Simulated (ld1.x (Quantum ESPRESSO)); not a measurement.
## Logarithmic derivatives: actinium, ultrasoft

| Quantity | Value |
| --- | --- |
| Element | actinium (Ac) |
| Generator | ld1.x (Quantum ESPRESSO) 7.5 |
| Type | ultrasoft |
| Functional | PBE |
| Relativity | fully relativistic |
| Frozen core | [Xe] 4f14 5d10 |
| Valence charge | 11 |
| Reference configuration | 6s2 6p6 6d1 7s2 7p0 |
| Partial waves | 6s (bound): rcut 2.40, rcutus 2.55 bohr; 7s (bound): rcut 2.40, rcutus 2.55 bohr; 6p (bound): rcut 2.70, rcutus 2.90 bohr; 7p (bound, empty): rcut 2.70, rcutus 2.90 bohr; 6d (bound): rcut 3.00, rcutus 3.25 bohr; 6d channel at 1.05 Ry: rcut 3.00, rcutus 3.25 bohr; 5f channel at 0.05 Ry: rcut 3.15, rcutus 3.55 bohr |
| Local potential | all-electron potential smoothed inside 3.50 bohr (lloc = -1) |
| Core correction | a·sin(br)/r model core inside 2.40 bohr |
| Augmentation charge | PSQ, radius 2.50 bohr |

Open shells are filled in proportion to 2j + 1 (rel_dist='average').

The phase is arctan(r·u′/u) with u = r·R(r), unwrapped; energies in Ry, scanned from -5 to 5 Ry. A pole is an energy at which the radial function vanishes at the test radius. The pseudo phase is shifted by a multiple of π to meet the all-electron one at the reference energy, and phase errors are pseudo minus all-electron; the curves can meet again beyond the range given. Levels narrower than the energy grid can be missing from the lists of poles.

Question: For each channel, where are the poles, and over which energies does the pseudopotential scatter like the atom?

Answer:

```
channel  radius (bohr)  reference energy (Ry)  poles, all-electron      poles, pseudo  unbroken range about the reference energy with phases within 0.05 rad  phase error 1 Ry above the reference energy (rad)
      s           3.83                  -0.29          -2.95, 0.97  -2.95, 0.95, 4.58                                                              below 2.2                                             -0.002
   p1/2           3.83                  -0.11          -1.80, 1.70        -1.80, 1.64                                                              below 2.6                                             -0.004
   p3/2           3.83                  -0.08          -1.27, 2.20        -1.27, 2.11                                                              below 3.0                                             -0.005
   d3/2           3.83                  -0.18           0.27, 3.76         0.27, 3.50                                                              below 4.1                                             -0.000
   d5/2           3.83                  -0.15           0.35, 3.89         0.35, 3.65                                                              below 4.3                                             -0.000
   f5/2           3.83                   0.05           0.08, 2.46               0.09                                                             0.0 to 0.3                                             +0.994
   f7/2           3.83                   0.05           0.12, 2.49               0.14                                                             0.0 to 0.2                                             +0.905
```

Phases in the p3/2 channel:

```csv
E (Ry),all-electron,pseudo
-5.00,1.447,1.447
-4.74,1.443,1.443
-4.48,1.439,1.439
-4.22,1.435,1.434
-3.96,1.429,1.429
-3.70,1.423,1.423
-3.44,1.416,1.416
-3.18,1.408,1.408
-2.92,1.399,1.399
-2.66,1.387,1.387
-2.40,1.371,1.371
-2.14,1.349,1.349
-1.88,1.312,1.312
-1.62,1.206,1.206
-1.36,-1.240,-1.240
-1.10,-1.704,-1.704
-0.84,-1.783,-1.783
-0.58,-1.846,-1.846
-0.32,-1.925,-1.926
-0.06,-2.058,-2.058
0.20,-2.346,-2.347
0.46,-3.115,-3.119
0.72,-4.009,-4.015
0.98,-4.363,-4.368
1.24,-4.514,-4.519
1.50,-4.596,-4.602
1.76,-4.650,-4.657
2.02,-4.690,-4.699
2.28,-4.722,-4.736
2.54,-4.752,-4.771
2.80,-4.780,-4.812
3.06,-4.811,-4.868
3.32,-4.848,-4.970
3.58,-4.898,-5.268
3.84,-4.975,-6.808
4.10,-5.125,-7.541
4.36,-5.530,-7.699
4.62,-6.675,-7.769
4.88,-7.354,-7.811
```

Timing: the calculation behind this took 2.4 s of wall time on one thread (processor not recorded).
